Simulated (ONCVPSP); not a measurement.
uranium, ONCV: configuration errors across variants

U (Z = 92), optimised norm-conserving Vanderbilt (ONCV), made with ONCVPSP 4.0.1 (PBEsol, scalar-relativistic). Core [Xe] 4f14, reference 5d10 5f3 6s2 6p6 6d1 (charge +2). Waves: 6s: rc 1.80 bohr, ncon 4, nbas 8, qcut 4.7 1/bohr, 2 projectors, debl 1.1 Ha; 6p: rc 2.60 bohr, ncon 3, nbas 7, qcut 6.5 1/bohr, 2 projectors, debl 0.7 Ha; 5d+6d: rc 1.20 bohr, ncon 4, nbas 9, qcut 10.3 1/bohr, 2 projectors; 5f: rc 1.75 bohr, ncon 3, nbas 7, qcut 10.3 1/bohr, 2 projectors, debl 2.5 Ha. Local part: polynomial inside 0.95 bohr (lpopt 5, dvloc0 0 Ha). Core correction: Teter function fitted to the true core (icmod 2), fcfact 0.45.

In the s channel the program set the typed energies aside and used -2.243, 0.250 Ha. In the p channel the program set the typed energies aside and used -1.334, 0.250 Ha.

All-electron excitation energies from the reference (eV): (1) 5d10 5f3 6s2 6p6 6d1 7s2 -18.779; (2) 5d10 5f3 6s2 6p6 6d1 7s1 -12.033; (3) 5d10 5f3 6s2 6p6 6d0 18.113; (4) 5d10 5f3 6s2 6p6 6d0 7s2 -13.347.

2 further variants failed, have other tests or another functional or relativity, and are left out.

A true bound ghost makes a file unfit for plane-wave use even where its test errors are small: the radial tests pick states by their node count and pass the ghost by.

Errors AE − PS in meV (a dash: test not solved or not reliable):

```csv
change,(1),(2),(3),(4),bound ghosts,GHOST(+) flags above zero
base,+10.0,+6.2,-6.1,+7.4,"s, p",s
s: rc 2.16,+11,+6.7,-6.2,+7.5,"s, p",s
f: qcut 9.4,+9.9,+6.1,-6.1,+7.4,"s, p","s, f"
s: nbas 9,+10,+6.2,-6.1,+7.5,"s, p",s
"local potential polynomial inside 0.95 bohr (lpopt 5, dvloc0 7 Ha)",+9.8,+6.1,-6.1,+7.3,"s, p",none
```

Task: Give the same row for: all radii but the core radius scaled by about 0.95 (s 1.72, p 2.48, d 1.14, f 1.66 bohr); local potential polynomial inside 0.90 bohr (lpopt 5, dvloc0 0 Ha).

Result: +10.0, +6.2, -6.1, +7.5; bound ghosts: s, p; GHOST(+) flags above zero: none.

Timing: 6 timed runs behind this took 10 to 12 s of wall time each (median 11 s), on one thread (processor not recorded).
